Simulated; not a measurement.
CH5F2Si (charge -1), closed shell: at the end structure of a reaction step.

The input file, in.yaml:

```yaml
crystal:
  periodic: [false, false, false]
  atoms:
    - {symbol: F, position_ang: [-1.707586, 0.722542, -0.177238]}
    - {symbol: C, position_ang: [0.017556, -0.879383, 0.629639]}
    - {symbol: Si, position_ang: [0.023129, 0.687168, -0.499349]}
    - {symbol: F, position_ang: [1.257044, -1.516778, 0.843256]}
    - {symbol: H, position_ang: [-0.657114, -1.632912, 0.206348]}
    - {symbol: H, position_ang: [-0.378019, -0.616997, 1.617948]}
    - {symbol: H, position_ang: [-0.272928, 0.579146, -1.981122]}
    - {symbol: H, position_ang: [0.144846, 2.074660, 0.096413]}
    - {symbol: H, position_ang: [1.572973, 0.582553, -0.735796]}
basis:
  gaussian: {orbitals: "def2-QZVPPD.json"}
total_charge: -1
correlation: {method: mp2}
```

The basis file named in the input lies beside it (Basis Set Exchange, JSON).

Launched with

```bash
dft run in.yaml --threads 4 --pin off --events-out ev --progress --plain --max-ram 9574MiB
```

What the program printed:

```
Functional definition: HF
  name "HF"
  cite "Fock, Z. Phys. 61, 126 (1930) doi:10.1007/BF01340294"
  parent pbe
  exchange = exact_x
  correlation = 0
2530 factors; integrals over basis functions are off by at most 9.2e-4 eV
mean field evaluation 1: about -14386.1511 eV, gradient 2.3e1 eV
mean field evaluation 2: about -14386.2193 eV, gradient 2.3e1 eV
mean field evaluation 4: about -14387.9484 eV, gradient 3.5e0 eV
mean field evaluation 8: about -14387.9825 eV, gradient 2.1e-1 eV
mean field -14387.98265867 eV, -528.7486101811 hartree, gradient 1.6e-6 eV, S^2 0.000000; 0 other end points of the search recorded, 0 dependent functions left out
8 core orbitals not correlated: weight in the atoms' cores, before any rotation towards them, 1.000 or more for the frozen orbitals, at most 0.000 for the correlated occupied ones
reference -14387.98265867 eV, -528.7486101811 hartree; 14, 14 occupied and 414, 414 virtual orbitals, 2530 factors
second order -24.88066743 eV of doubles, -0.00000000 eV of singles
Total energy: -14412.86332610 eV, -529.6629578446 hartree
```

Time: 16 s of wall clock on 4 CPU threads of an Arm Neoverse V1; the host was shared. Peak host memory: 2.4 GiB.
